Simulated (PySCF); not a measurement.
Geometry:
```tsv
atom	x (Å)	y (Å)	z (Å)
Mo1	-1.111	-0.467	-0.460
N2	-0.692	1.833	-0.572
C3	0.569	1.949	-1.304
C4	1.661	1.186	-0.570
N5	1.228	-0.153	-0.140
C6	1.640	-0.523	1.223
C7	0.556	-1.273	1.979
N8	-0.715	-0.561	1.844
H9	-0.671	2.382	0.288
H10	-1.469	2.188	-1.127
H11	0.409	1.520	-2.303
H12	0.899	2.996	-1.440
H13	1.937	1.754	0.334
H14	2.569	1.147	-1.195
H15	1.535	-0.857	-0.807
H16	2.574	-1.110	1.232
H17	1.860	0.410	1.767
H18	0.877	-1.395	3.031
H19	0.418	-2.277	1.555
H20	-0.712	0.303	2.388
H21	-1.488	-1.125	2.193
C22	-1.180	-0.522	-2.386
O23	-1.197	-0.560	-3.554
C24	-3.040	-0.473	-0.475
O25	-4.206	-0.462	-0.470
C26	-1.190	-2.393	-0.493
O27	-1.213	-3.562	-0.517
```

Geometry: PBE0-D3(BJ)/def2-SVP; GIAO absolute shieldings from PySCF 2.14.0 with density-fitted response routines, gas phase, scalar relativity only through the core potential, averaged over equivalent atoms.

At KT2/pcSseg-1 (def2-TZVP on Mo) (326 basis functions):
| atoms | σ (ppm) |
| --- | --- |
| N5 | 222.7 |
| N2/N8 | 226.8 |
| C24 | -29.5 |
| C22/C26 | -27.9 |
| C4/C6 | 123.5 |
| C3/C7 | 135.1 |
| H15 | 27.85 |
| H11/H12/H18/H19 | 27.95 |
| H13/H14/H16/H17 | 28.69 |
| H9/H10/H20/H21 | 29.41 |
| O25 | -84.5 |
| O23/O27 | -79.5 |

What do these become at PBE0/pcSseg-1 (def2-TZVP on Mo)?

## Answers


```tsv
atoms	σ at PBE0/pcSseg-1 (def2-TZVP on Mo)	change
N5	233.6	+10.9
N2/N8	235.0	+8.2
C24	-54.8	-25.3
C22/C26	-52.5	-24.6
C4/C6	126.2	+2.7
C3/C7	138.2	+3.1
H15	28.26	+0.41
H11/H12/H18/H19	28.19	+0.24
H13/H14/H16/H17	28.86	+0.17
H9/H10/H20/H21	29.69	+0.28
O25	-101.9	-17.4
O23/O27	-93.5	-14.0
```

The largest change is at C24 (carbon bonded to Mo, O). Cost: 326 basis functions. The order of the carbon signals is the same at both levels.

Mo is described by an effective core potential, so it has no shielding of its own here; spin–orbit effects on the atoms bonded to it, which can be large, are absent, and the values of these neighbours are rough. The averaged H atoms aren't alike in the static structure (σ from 28 to 31 ppm); the average presumes fast exchange among these sites.

Wall times with 27 atoms in the input: PBE0/pcSseg-1 Mo:def2-TZVP NMR shielding, 93 s; KT2/pcSseg-1 Mo:def2-TZVP NMR shielding, 94 s. They ran on 2 threads of Intel Xeon 6975P-C. The times give a sense of scale, and aren't a controlled comparison. The hosts were shared with other jobs.
